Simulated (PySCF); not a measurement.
A GIAO shielding run with PySCF 2.14.0 with density-fitted response routines (density fitting, non-relativistic, gas phase) on `FC(F)(F)[SiH2][SiH2]C1CC1`, C4H9F3Si2:

```
$ OMP_NUM_THREADS=1 python probes_run.py task.json out

{"job": {"kind": "nmr", "xc": "PBE0", "basis": "pcSseg-1"}, "charge": 0, "multiplicity": 1}
F      3.311992    -0.114526     1.961058
C      3.280841     0.195964     0.644392
F      3.250759     1.547328     0.587909
F      4.477309    -0.169332     0.148230
Si     1.758212    -0.612082    -0.259713
Si    -0.099907     0.223687     0.856046
C     -1.634669    -0.508349     0.043567
C     -2.237879     0.167989    -1.157341
C     -2.956139     0.199514     0.148935
H      2.013814    -0.230147    -1.652249
H      2.082002    -2.038059    -0.149085
H     -0.186607     1.689271     0.760242
H     -0.105296    -0.127658     2.285084
H     -1.697299    -1.590999     0.039240
H     -2.635847    -0.446954    -1.950771
H     -1.786360     1.082995    -1.510584
H     -3.849721    -0.396559     0.259619
H     -2.993964     1.134233     0.687111
```

Hardware: 1 thread of an Intel Xeon, shared host. The job also computes population analyses, field gradients, ring-centre shieldings.

Task: How large is the calculation?

Result: 88 electrons, 212 basis functions and 1147 auxiliary functions.

Task: How long does it take, and how much memory does it need?

Result: 2.5 min of wall time, with 13 SCF cycles and 4 response iterations; peak memory 0.92 GiB. Times on a shared host scatter by some tens of per cent.
